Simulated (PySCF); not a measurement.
# Polarisability and C₆ of Po⁻ (polonium, charge -1)

[Xe] 4f14 5d10 6s2 6p5, 2P determinant. Calculation: PySCF 2.14, in aug-cc-pVQZ-PP with one added diffuse shell each of s, p, d, f, g type with ECP60MDF (8s8p6d4f3g, 117 functions); scalar relativity through the core potential. Coupled (time-dependent) response in atomic units; α is the mean over directions.

```json
{"method": "PBE0", "mean α (bohr³)": "129.6", "α xx, yy, zz": "99.92, 144.4, 144.4", "C₆ (like pair)": "2101", "S(−4)": "8981"}
```

S(−4) is the Cauchy moment in α(ω) = α(0) + S(−4) ω² + …

Spin-orbit coupling is absent.

α(iu) at PBE0:

```json
{"u (hartree)": "0", "α(iu) (bohr³)": "129.6"}
{"u (hartree)": "0.0500", "α(iu) (bohr³)": "112.5"}
{"u (hartree)": "0.100", "α(iu) (bohr³)": "87.03"}
{"u (hartree)": "0.200", "α(iu) (bohr³)": "53.84"}
{"u (hartree)": "0.300", "α(iu) (bohr³)": "36.41"}
{"u (hartree)": "0.500", "α(iu) (bohr³)": "20.01"}
{"u (hartree)": "0.750", "α(iu) (bohr³)": "11.69"}
{"u (hartree)": "1.00", "α(iu) (bohr³)": "7.844"}
{"u (hartree)": "1.50", "α(iu) (bohr³)": "4.439"}
{"u (hartree)": "2.00", "α(iu) (bohr³)": "2.949"}
{"u (hartree)": "3.00", "α(iu) (bohr³)": "1.617"}
{"u (hartree)": "5.00", "α(iu) (bohr³)": "0.7046"}
```

A single London oscillator, α(iu) = α/(1 + u²/ω²), gives C₆ = (3/4) ω α². Matching the computed C₆ needs ω = 4 × 2101 / (3 × 129.6²) = 0.167 hartree.

For an ion, C₆ is the dispersion term alone; charge-induced terms of lower order in 1/R come first.

The components differ because the open shell of this determinant is not spherical; for a pure term their mean is the scalar polarisability.

Energies and moments cover only the electrons outside the core potential. Spin-orbit coupling, absent here, splits the open shell strongly. The outer electron is barely bound at this level, so radii and moments hang on the diffuse functions.
